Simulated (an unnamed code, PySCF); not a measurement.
Reaction (SMILES): [Tl][Cl] -> [Cl][Tl] as triplet, charge 0
Geometries: B3LYP-D3(BJ)/def2-TZVP minima from the unnamed code (def2-SVP for the largest species), a single conformer each. The spin state of an ion or metal species was assumed, not searched.
Geometry of the first species:
```xyz
2

Tl     0.0000     0.0000    -0.4393
Cl     0.0000     0.0000     2.0929
```
Charge 0, spin multiplicity 1.

Property: adiabatic triplet-singlet gap (0 K, with B3LYP-D3(BJ) harmonic zero-point energies), in kJ/mol. Conventions: valence correlation only, UHF/UKS for unpaired electrons, spin-orbit terms neglected. Frozen are the shells of the preceding noble gas and the d and f shells that filled before the atom's block. Elements after Kr use the def2 effective core potentials (scalar-relativistic). Basis-set limits of correlation are two-point, X^-3; Hartree-Fock from the larger set.

```csv
level,program,adiabatic triplet-singlet gap (kJ/mol),minus last row
HF-D4/def2-TZVPD,PySCF + dftd4,332.7,-57.3
wB97M-V/def2-TZVPD,unnamed code,399.9,9.9
B2PLYP/def2-TZVPD,unnamed code,398.7,8.7
RPA@PBE/def2-TZVPP,unnamed code,358.8,-31.2
"RI-MP2/CBS(def2-TZVPPD,def2-QZVPPD)",unnamed code,404.6,14.6
CCSD(T)/def2-TZVPPD,unnamed code,382.6,-7.4
"CCSD(T)/CBS(def2-TZVPPD,def2-QZVPPD)",unnamed code,390.0,0.0
```

The unnamed code is an electronic-structure program.
